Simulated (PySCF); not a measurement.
# C₆ coefficients of unlike pairs at PBE

Calculated with PySCF 2.14 from the dipole response of each species, C₆(A,B) = (3/π) ∫ α_A(iu) α_B(iu) du, in atomic units, from isotropic polarisabilities. For ions this is the dispersion term alone; charge-induced terms of lower order in 1/R come first.

```tsv
species	configuration	basis	relativity	α (bohr³)	C₆ (like pair)
Mn(2+)	[Ar] 3d5 (6S)	aug-cc-pVTZ (8s7p5d3f2g)	none	4.116	12.20
Rn(3+)	[Xe] 4f14 5d10 6s2 6p3 (4S)	aug-cc-pwCVTZ-PP with ECP60MDF (8s7p6d4f1g)	core potential	11.08	80.36
Ne(3+)	[He] 2s2 2p3 (4S)	aug-cc-pVQZ with one added diffuse shell each of s, p, d, f, g type (7s6p5d4f3g)	none	0.6917	0.6129
Au(2+)	[Xe] 4f14 5d9 (2D)	x2c-TZVPPall with one added diffuse shell each of s, p, d, f type (12s8p8d4f1g)	spin-free X2C	9.076	59.53
```

**Question.** Estimate C₆ for Au(2+) with Mn(2+).

**Answer.** The integral gives 26.92. The combination rule 2 C_A C_B / (C_A α_B/α_A + C_B α_A/α_B) gives 26.95 and the geometric mean 26.95.

No spin-orbit coupling is included, so Rn(3+), close to jj coupling, stand for model states.

The other pairs:

```csv
pair,C₆
"Au(2+), Ne(3+)",5.838
"Ne(3+), Mn(2+)",2.669
"Au(2+), Rn(3+)",69.01
"Rn(3+), Mn(2+)",31.15
"Ne(3+), Rn(3+)",6.671
```
